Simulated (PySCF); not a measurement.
Atomic charges by several schemes

Compound: B(TeMe2)H3, C2H9BTe.
Z-matrix (Å and degrees, PBE0-D3(BJ)/def2-SVP geometry), rows numbered from 1:
```
B 
Te  1  2.2660
C   2  2.1397  1   98.83
C   2  2.1395  1   98.65  3   -95.90
H   3  1.0977  2  107.88  1   -42.29
H   3  1.0974  2  110.18  1  -164.16
H   3  1.0980  2  107.44  1    75.90
H   4  1.0977  2  107.87  1    42.51
H   4  1.0974  2  110.22  1   164.40
H   4  1.0979  2  107.42  1   -75.65
H   1  1.2211  2  102.51  3   -73.06
H   1  1.2213  2  102.35  3   168.24
H   1  1.2212  2  103.23  3    47.64
```

Density: PBE0/pcSseg-1 (def2-TZVP on Te) (PySCF); schemes: Mulliken and ESP-fitted. Geometry: PBE0-D3(BJ)/def2-SVP; no solvent, vibrations or thermal averaging. Atoms past krypton carry effective core potentials; spin–orbit coupling is left out.

Question: Atoms with like bonding are taken together and averaged. Do the Mulliken and ESP-fitted schemes agree on where the charge is lowest?

Answer: All schemes agree: Mulliken C3/C4 (-0.340); ESP-fitted C3/C4 (-0.708).

Question: For which atoms does the sign change between the 2 schemes (beyond +0.03 e in one, beyond −0.03 e in another)?

Answer: For none.

Question: Which atoms carry the highest charge in the Mulliken and ESP-fitted schemes?

Answer: The schemes don't all agree: Mulliken H5 (×6) (+0.156); ESP-fitted Te2 (+0.345).

Question: What partial charge does each atom carry?

Answer: In e; atoms taken as equivalent share a row and are averaged (×n: the atom named and its like, n in all):

| atom | environment | Mulliken | ESP-fitted |
| --- | --- | --- | --- |
| B1 | boron bonded to Te and 3 H | -0.130 | -0.253 |
| Te2 | tellurium bonded to B and 2 C | +0.016 | +0.345 |
| C3/C4 | carbon bonded to Te and 3 H | -0.340 | -0.708 |
| H5 (×6) | hydrogen on C3 | +0.156 | +0.241 |
| H11/H12/H13 | hydrogen on B1 | -0.048 | -0.041 |

Mean size of the charges over all atoms: ESP-fitted 0.276 e, Mulliken 0.147 e. Each set sums to the total charge, 0, to within 0.001 e. The ESP scheme is a least-squares fit of atom-centred charges to the potential on four shells outside the van der Waals surface, with the total charge fixed. The Mulliken scheme counts on each atom the diagonal of the density matrix times the overlap matrix over that atom's basis functions.

Some averages cover members that differ in this geometry: H5 (×6), ESP-fitted +0.220 to +0.254; H11/H12/H13, ESP-fitted -0.061 to -0.030 e.

Question: Sum the charges by element, for elements with more than one atom.

Answer: 
```
element  atoms  Mulliken  ESP-fitted
      C      2    -0.680      -1.416
      H      9    +0.794      +1.324
```

Timing: the PBE0/pcSseg-1 Te:def2-TZVP NMR shielding run behind this (13 atoms in its input) needed 12 s on one thread (processor not recorded).
